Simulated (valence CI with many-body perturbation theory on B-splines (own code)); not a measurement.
# Cn41+: E2, M1 decay

Calculated by configuration interaction combined with many-body perturbation theory (CI+MBPT): three valence electrons over a frozen Dirac-Fock core [Xe] 4f14, a basis of 7 s, 7 p, 8 d, 6 f, 4 g, 1 h functions for each j, with the one-electron correlation potential Σ1, the two-electron term Σ2, the three-electron term Σ3, Breit, model QED; selected CI, second order for the rest, scaled by the run's own slope (own B-spline code, finite nucleus).

No measured spectrum was set against this ion. As an estimate, large intervals hold to a few tenths of a per cent, small ones and those within an open d or f shell to about a per cent. The list stops below the first excitations out of the core. The start configuration was taken from a lighter ion of the sequence.

Lines 1 to 50 of 51 in falling wavelength, among levels below 132.39 eV, chosen from the decays that carry over 1 % of a level's rate. Wavelengths and rates use the calculated energies. Electric multipoles are in the length gauge, E1 and E2 with the static RPA response of the core. Weak lines are less certain than strong ones. Lines between different terms over intervals too small for the method are left out, as are lines whose strength nearly cancels. The highest levels of a list are the least certain.

Levels are named by their leading jj configuration (3d3/2^4 stands for four electrons in 3d with j = 3/2), which in mixed levels can hold well under half, so a name can repeat and another be missing. Letters in brackets count levels of one name in rising energy.

```csv
λ vac (nm),Upper,Lower,Type,A (s⁻¹),Branch %
353.5,(5d3/2^2 5d5/2) J=9/2,(5d3/2^2 5d5/2) J=5/2 [a],E2,1.13e-04,100.0
346.1,(5d3/2^2 5d5/2) J=7/2,(5d3/2^2 5d5/2) J=5/2 [a],M1,2.39e+02,11.3
129.9,(5d3/2^2 5d5/2) J=5/2 [b],(5d3/2^2 5d5/2) J=3/2,M1,8.60e+02,1.9
38.13,(5d3/2 5d5/2^2) J=3/2 [a],(5d3/2^2 5d5/2) J=5/2 [b],M1,3.38e+04,2.9
38.12,(5d5/2^3) J=3/2,(5d3/2 5d5/2^2) J=3/2 [b],M1,3.92e+04,3.2
36.93,(5d3/2 5d5/2^2) J=5/2 [a],(5d3/2^2 5d5/2) J=5/2 [b],M1,1.67e+05,24.8
34.64,(5d5/2^3) J=5/2,(5d3/2 5d5/2^2) J=3/2 [b],M1,8.93e+04,6.5
33.58,(5d3/2 5d5/2^2) J=7/2 [b],(5d3/2^2 5d5/2) J=5/2 [b],M1,5.36e+04,17.6
33.54,(5d3/2 5d5/2^2) J=5/2 [b],(5d3/2^2 5d5/2) J=5/2 [b],M1,1.87e+05,48.5
33.39,(5d3/2 5d5/2^2) J=7/2 [a],(5d3/2^2 5d5/2) J=7/2,M1,2.00e+05,19.0
32.97,(5d5/2^3) J=9/2,(5d3/2 5d5/2^2) J=11/2,M1,4.41e+04,3.7
32.77,(5d3/2^2 5d5/2) J=5/2 [a],(5d3/2^3) J=3/2,M1,6.18e+05,100.0
31.83,(5d3/2 5d5/2^2) J=9/2,(5d3/2^2 5d5/2) J=7/2,M1,2.25e+05,36.2
31.79,(5d5/2^3) J=3/2,(5d3/2 5d5/2^2) J=5/2 [b],M1,4.61e+04,3.7
31.77,(5d3/2 5d5/2^2) J=9/2,(5d3/2^2 5d5/2) J=9/2,M1,3.94e+05,63.3
31.38,(5d3/2^2 5d5/2) J=3/2,(5d3/2^3) J=3/2,M1,4.78e+05,99.8
30.82,(5d3/2 5d5/2^2) J=3/2 [a],(5d3/2^2 5d5/2) J=1/2,M1,1.22e+05,10.6
30.47,(5d5/2^3) J=9/2,(5d3/2 5d5/2^2) J=9/2,M1,4.70e+05,39.5
30.45,(5d3/2 5d5/2^2) J=7/2 [a],(5d3/2^2 5d5/2) J=5/2 [a],M1,8.49e+05,80.7
30.09,(5d3/2 5d5/2^2) J=1/2,(5d3/2^2 5d5/2) J=1/2,M1,7.26e+05,92.8
30.09,(5d3/2 5d5/2^2) J=5/2 [a],(5d3/2^2 5d5/2) J=7/2,M1,2.18e+04,3.2
29.99,(5d3/2^2 5d5/2) J=1/2,(5d3/2^3) J=3/2,M1,1.77e+05,97.3
29.99,(5d3/2^2 5d5/2) J=1/2,(5d3/2^3) J=3/2,E2,4.91e+03,2.7
29.94,(5d3/2^2 5d5/2) J=7/2,(5d3/2^3) J=3/2,E2,1.87e+03,88.7
29.48,(5d3/2 5d5/2^2) J=3/2 [a],(5d3/2^2 5d5/2) J=3/2,M1,6.96e+05,60.6
29.44,(5d3/2 5d5/2^2) J=11/2,(5d3/2^2 5d5/2) J=9/2,M1,2.37e+05,99.2
29.33,(5d5/2^3) J=5/2,(5d3/2 5d5/2^2) J=5/2 [b],M1,1.96e+05,14.2
29.29,(5d5/2^3) J=5/2,(5d3/2 5d5/2^2) J=7/2 [b],M1,1.26e+05,9.2
29.24,(5d5/2^3) J=3/2,(5d3/2 5d5/2^2) J=5/2 [a],M1,3.85e+05,31.2
29.18,(5d5/2^3) J=3/2,(5d3/2 5d5/2^2) J=1/2,M1,3.01e+05,24.4
29.16,(5d5/2^3) J=9/2,(5d3/2 5d5/2^2) J=7/2 [a],M1,6.61e+05,55.5
28.81,(5d3/2 5d5/2^2) J=1/2,(5d3/2^2 5d5/2) J=3/2,M1,4.81e+04,6.2
28.76,(5d3/2 5d5/2^2) J=5/2 [a],(5d3/2^2 5d5/2) J=3/2,M1,4.11e+05,61.3
28.53,(5d3/2 5d5/2^2) J=3/2 [b],(5d3/2^2 5d5/2) J=5/2 [b],M1,3.62e+05,69.2
28.53,(5d5/2^3) J=3/2,(5d3/2 5d5/2^2) J=3/2 [a],M1,4.51e+05,36.6
28.35,(5d3/2 5d5/2^2) J=3/2 [a],(5d3/2^2 5d5/2) J=5/2 [a],M1,2.93e+05,25.5
27.83,(5d3/2 5d5/2^2) J=7/2 [b],(5d3/2^2 5d5/2) J=7/2,M1,1.30e+05,42.7
27.80,(5d3/2 5d5/2^2) J=5/2 [b],(5d3/2^2 5d5/2) J=7/2,M1,1.77e+05,45.9
27.78,(5d3/2 5d5/2^2) J=7/2 [b],(5d3/2^2 5d5/2) J=9/2,M1,9.77e+04,32.2
27.68,(5d3/2 5d5/2^2) J=5/2 [a],(5d3/2^2 5d5/2) J=5/2 [a],M1,6.69e+04,10.0
27.15,(5d5/2^3) J=5/2,(5d3/2 5d5/2^2) J=5/2 [a],M1,3.58e+05,26.0
26.53,(5d5/2^3) J=5/2,(5d3/2 5d5/2^2) J=3/2 [a],M1,3.92e+05,28.4
25.76,(5d3/2 5d5/2^2) J=7/2 [b],(5d3/2^2 5d5/2) J=5/2 [a],M1,1.61e+04,5.3
25.73,(5d3/2 5d5/2^2) J=5/2 [b],(5d3/2^2 5d5/2) J=5/2 [a],M1,1.57e+04,4.1
25.28,(5d3/2^2 5d5/2) J=5/2 [b],(5d3/2^3) J=3/2,M1,4.20e+04,91.8
25.28,(5d3/2^2 5d5/2) J=5/2 [b],(5d3/2^3) J=3/2,E2,2.31e+03,5.0
24.92,(5d5/2^3) J=5/2,(5d3/2 5d5/2^2) J=7/2 [a],M1,2.03e+05,14.8
24.27,(5d3/2 5d5/2^2) J=3/2 [b],(5d3/2^2 5d5/2) J=7/2,E2,6.02e+03,1.2
24.23,(5d3/2 5d5/2^2) J=3/2 [b],(5d3/2^2 5d5/2) J=1/2,M1,7.76e+03,1.5
23.40,(5d3/2 5d5/2^2) J=3/2 [b],(5d3/2^2 5d5/2) J=3/2,M1,4.87e+04,9.3
```

The calculation behind this took 52 s of wall time on one thread of Intel Xeon at 2.3 GHz. The host was shared with other jobs.
